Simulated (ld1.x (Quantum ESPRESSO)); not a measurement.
# PBE RRKJ dataset for Mn, scalar-relativistic all-electron reference.

The input file (ld1.x (Quantum ESPRESSO) 7.5):

```
&input
   title='Mn', zed=25., rel=1, dft='PBE', iswitch=3,
   config='[Ar] 3d5 4s0 4p0',
   nld=3, rlderiv=2.65, eminld=-4.0, emaxld=5.0, deld=0.02
 /
 &inputp
   pseudotype=2, tm=.false., rho0=0.02, lloc=0,
   nlcc=.false.,
   file_pseudopw='Mn.UPF', file_wfcaegen='ae.wfc', file_wfcncgen='nc.wfc', file_beta='beta', file_chi='chi'
 /
3
4P  2  1   0.00   0.00  2.10  2.10  0.0
3D  3  2   5.00   0.00  1.30  1.30  0.0
4S  1  0   0.00   0.00  2.45  2.45  0.0
 &test
   configts(1)='3d5 4s0 4p0'
 /
```

Command:

```bash
ld1.x < Mn.in > Mn.out
```

The program printed (shortened: banner, matrices, multipoles, cross overlaps and the repeated all-electron block are left out):

```
Program LD1 v.7.5
     --------------------------- All-electron run ----------------------------

     Mn
     scalar relativistic calculation

     atomic number is 25.00
     dft =PBE   lsd =0 sic =0 latt =0  beta=0.20 tr2=1.0E-14
     Exchange-correlation= PBE
                           (   1   4   3   4   0   0   0)
     mesh =1187 r(mesh) = 100.09544 a.u. xmin = -7.00 dx = 0.01250
     1 Ry =  13.60569312 eV, c = 137.03599908

     n l     nl                  e(Ry)          e(Ha)          e(eV)
     1 0     1S 1( 2.00)      -473.8906      -236.9453     -6447.6104
     2 0     2S 1( 2.00)       -55.9732       -27.9866      -761.5538
     2 1     2P 1( 6.00)       -47.6148       -23.8074      -647.8325
     3 0     3S 1( 2.00)        -7.6219        -3.8110      -103.7016
     3 1     3P 1( 6.00)        -5.3235        -2.6617       -72.4293
     3 2     3D 1( 5.00)        -1.7873        -0.8937       -24.3180
     4 0     4S 1( 0.00)        -1.4286        -0.7143       -19.4372
     4 1     4P 1( 0.00)        -1.0211        -0.5106       -13.8934

     final scf error:  5.5E-15 reached in  26 iterations

     Etot =   -2314.829120 Ry,   -1157.414560 Ha,  -31494.854637 eV

     Ekin =    2340.434730 Ry,    1170.217365 Ha,   31843.236705 eV
     Encl =   -5496.060152 Ry,   -2748.030076 Ha,  -74777.707816 eV
     Eh   =     943.905242 Ry,     471.952621 Ha,   12842.485054 eV
     Exc  =    -103.108939 Ry,     -51.554469 Ha,   -1402.868580 eV

     normalization and overlap integrals

     s(1S/1S) =  1.000000  <r> =   0.0609  <r2> =    0.0050  r(max) =   0.0400
     s(2S/2S) =  1.000000  <r> =   0.2794  <r2> =    0.0922  r(max) =   0.2331
     s(2P/2P) =  1.000000  <r> =   0.2471  <r2> =    0.0751  r(max) =   0.1885
     s(3S/3S) =  1.000000  <r> =   0.8521  <r2> =    0.8380  r(max) =   0.7361
     s(3P/3P) =  1.000000  <r> =   0.9041  <r2> =    0.9633  r(max) =   0.7547
     s(3D/3D) =  1.000000  <r> =   1.1489  <r2> =    1.7076  r(max) =   0.7642
     s(4S/4S) =  1.000000  <r> =   2.5929  <r2> =    7.6133  r(max) =   2.2674
     s(4P/4P) =  1.000000  <r> =   3.0810  <r2> =   10.7833  r(max) =   2.6675

     ------------------------ End of All-electron run ------------------------

     --------------------- Generating NC pseudopotential ---------------------

      Generating local pot.: lloc=0, matching radius rcloc =   2.4500

      Wfc   4P  rcut= 2.077  Estimated cut-off energy=       39.19 Ry
      This function has    0 nodes for 0 < r <    2.077

      Wfc   3D  rcut= 1.292  Estimated cut-off energy=      139.70 Ry
      This function has    0 nodes for 0 < r <    1.292

     ------------------- End of pseudopotential generation -------------------

     Computing logarithmic derivative in   2.65089
     Computing logarithmic derivative in   2.65089
     Computing the partial wave expansion
       no projector for channel:   0
     R is outside the sphere for l=    1 j= 0.00
     R is outside the sphere for l=    2 j= 0.00

     ---------------------- Testing the pseudopotential ----------------------

     Mn
     scalar relativistic calculation

     atomic number is 25.00   valence charge is  7.00
     dft =PBE   lsd =0 sic =0 latt =0  beta=0.20 tr2=1.0E-14
     mesh =1187 r(mesh) = 100.09544 xmin = -7.00 dx = 0.01250

     n l     nl             e AE (Ry)        e PS (Ry)    De AE-PS (Ry)
     3 2     3D   1( 5.00)       -1.78734       -1.78734        0.00000
     1 0     4S   1( 0.00)       -1.42860       -1.42861        0.00000
     2 1     4P   1( 0.00)       -1.02115       -1.02115        0.00000

     eps = 3.6E-16  iter =  3

     Etot =   -2314.829120 Ry,   -1157.414560 Ha,  -31494.854637 eV
     Etotps =   -27.147883 Ry,     -13.573942 Ha,    -369.365765 eV

     Ekin =      53.210906 Ry,      26.605453 Ha,     723.971261 eV
     Encl =     -33.120430 Ry,     -16.560215 Ha,    -450.626407 eV
     Ehrt =      19.789023 Ry,       9.894512 Ha,     269.243381 eV
     Ecxc =      -5.469690 Ry,      -2.734845 Ha,     -74.418929 eV
     Epseu=     -61.557692 Ry,     -30.778846 Ha,    -837.535071 eV

     ---------------------- End of pseudopotential test ----------------------
```

Generation and configuration tests took about 5.9 s on one core of a shared server CPU.

Transferability test of the new file with ld1.x, input:

```
&input
   title='Mn', zed=25., rel=1, dft='PBE', iswitch=2,
   config='[Ar] 3d5 4s0 4p0'
 /
 &test
   file_pseudo='Mn.UPF', nconf=8,
   configts(1)='3d5 4s0 4p0',
   configts(2)='3d5 4s2 4p0',
   configts(3)='3d5 4s1 4p0',
   configts(4)='3d4 4s0 4p0',
   configts(5)='3d5 4s1 4p1',
   configts(6)='3d3 4s0 4p0',
   configts(7)='3d5 4s0 4p2',
   configts(8)='3d5 4s0 4p1'
 /
```

```bash
ld1.x < Mn.test.in > Mn.test.out
```

Pseudopotential blocks of its output, shortened (energy terms left out; the distinct warnings before each block abridged to one line each):

```
     ---------------------- Testing the pseudopotential ----------------------

     n l     nl             e AE (Ry)        e PS (Ry)    De AE-PS (Ry)
     3 2     3D   1( 5.00)       -1.78734       -1.78734        0.00000
     1 0     4S   1( 0.00)       -1.42860       -1.42861        0.00000
     2 1     4P   1( 0.00)       -1.02115       -1.02115        0.00000

     eps = 1.8E-17  iter = 12

     Etot =   -2314.829120 Ry,   -1157.414560 Ha,  -31494.854637 eV
     Etotps =   -27.147883 Ry,     -13.573942 Ha,    -369.365768 eV

     ---------------------- End of pseudopotential test ----------------------

          ---------------------- Testing the pseudopotential ----------------------

     n l     nl             e AE (Ry)        e PS (Ry)    De AE-PS (Ry)
     3 2     3D   1( 5.00)       -0.49765       -0.50633        0.00868  !
     1 0     4S   1( 2.00)       -0.37535       -0.38384        0.00849  !
     2 1     4P   1( 0.00)       -0.10072       -0.10334        0.00262

     eps = 8.4E-15  iter = 21

     Etot =   -2316.594182 Ry,   -1158.297091 Ha,  -31518.869530 eV
     Etotps =   -28.930347 Ry,     -14.465173 Ha,    -393.617419 eV
     dEtot_ae =      -1.765062 Ry
     dEtot_ps =      -1.782464 Ry,   Delta E=       0.017401 Ry

     ---------------------- End of pseudopotential test ----------------------

          ---------------------- Testing the pseudopotential ----------------------

     n l     nl             e AE (Ry)        e PS (Ry)    De AE-PS (Ry)
     3 2     3D   1( 5.00)       -1.09569       -1.10426        0.00857  !
     1 0     4S   1( 1.00)       -0.87298       -0.88392        0.01094  !
     2 1     4P   1( 0.00)       -0.52869       -0.53550        0.00681  !

     eps = 1.6E-15  iter = 21

     Etot =   -2315.975618 Ry,   -1157.987809 Ha,  -31510.453542 eV
     Etotps =   -28.301410 Ry,     -14.150705 Ha,    -385.060302 eV
     dEtot_ae =      -1.146498 Ry
     dEtot_ps =      -1.153527 Ry,   Delta E=       0.007029 Ry

     ---------------------- End of pseudopotential test ----------------------

          ---------------------- Testing the pseudopotential ----------------------

     n l     nl             e AE (Ry)        e PS (Ry)    De AE-PS (Ry)
     3 2     3D   1( 4.00)       -3.02839       -3.08893        0.06054  !
     1 0     4S   1( 0.00)       -2.21721       -2.20836       -0.00885  !
     2 1     4P   1( 0.00)       -1.72124       -1.70958       -0.01165  !

     eps = 7.2E-15  iter =  9

     Etot =   -2312.438988 Ry,   -1156.219494 Ha,  -31462.335241 eV
     Etotps =   -24.729162 Ry,     -12.364581 Ha,    -336.457384 eV
     dEtot_ae =       2.390131 Ry
     dEtot_ps =       2.418722 Ry,   Delta E=      -0.028590 Ry

     ---------------------- End of pseudopotential test ----------------------

          ---------------------- Testing the pseudopotential ----------------------

     n l     nl             e AE (Ry)        e PS (Ry)    De AE-PS (Ry)
     3 2     3D   1( 5.00)       -0.61256       -0.61896        0.00640  !
     1 0     4S   1( 1.00)       -0.44785       -0.45524        0.00739  !
     2 1     4P   1( 1.00)       -0.15570       -0.15830        0.00260

     eps = 7.2E-15  iter = 26

     Etot =   -2316.310673 Ry,   -1158.155336 Ha,  -31515.012189 eV
     Etotps =   -28.641446 Ry,     -14.320723 Ha,    -389.686726 eV
     dEtot_ae =      -1.481553 Ry
     dEtot_ps =      -1.493563 Ry,   Delta E=       0.012010 Ry

     ---------------------- End of pseudopotential test ----------------------

          Warning: n=3, l=2 expected 0 nodes, found 1
     ---------------------- Testing the pseudopotential ----------------------

     n l     nl             e AE (Ry)        e PS (Ry)    De AE-PS (Ry)
     3 2     3D   1( 3.00)       -4.46327       -4.57867        0.11540  !
     1 0     4S   1( 0.00)       -3.10609       -3.09919       -0.00690  !
     2 1     4P   1( 0.00)       -2.53034       -2.50427       -0.02607  !

     eps = 3.8E-15  iter =  9

     Etot =   -2308.708065 Ry,   -1154.354033 Ha,  -31411.573443 eV
     Etotps =   -20.907515 Ry,     -10.453757 Ha,    -284.461227 eV
     dEtot_ae =       6.121055 Ry
     dEtot_ps =       6.240369 Ry,   Delta E=      -0.119314 Ry

     ---------------------- End of pseudopotential test ----------------------

          ---------------------- Testing the pseudopotential ----------------------

     n l     nl             e AE (Ry)        e PS (Ry)    De AE-PS (Ry)
     3 2     3D   1( 5.00)       -0.71261       -0.71697        0.00436
     1 0     4S   1( 0.00)       -0.50652       -0.51225        0.00573  !
     2 1     4P   1( 2.00)       -0.20048       -0.20291        0.00243

     eps = 9.5E-15  iter = 16

     Etot =   -2316.011362 Ry,   -1158.005681 Ha,  -31510.939855 eV
     Etotps =   -28.338022 Ry,     -14.169011 Ha,    -385.558432 eV
     dEtot_ae =      -1.182242 Ry
     dEtot_ps =      -1.190139 Ry,   Delta E=       0.007897 Ry

     ---------------------- End of pseudopotential test ----------------------

          ---------------------- Testing the pseudopotential ----------------------

     n l     nl             e AE (Ry)        e PS (Ry)    De AE-PS (Ry)
     3 2     3D   1( 5.00)       -1.19349       -1.19959        0.00609  !
     1 0     4S   1( 0.00)       -0.93310       -0.94088        0.00778  !
     2 1     4P   1( 1.00)       -0.58061       -0.58600        0.00538  !

     eps = 7.3E-15  iter = 13

     Etot =   -2315.627226 Ry,   -1157.813613 Ha,  -31505.713420 eV
     Etotps =   -27.949693 Ry,     -13.974846 Ha,    -380.274946 eV
     dEtot_ae =      -0.798106 Ry
     dEtot_ps =      -0.801810 Ry,   Delta E=       0.003704 Ry

     ---------------------- End of pseudopotential test ----------------------
```
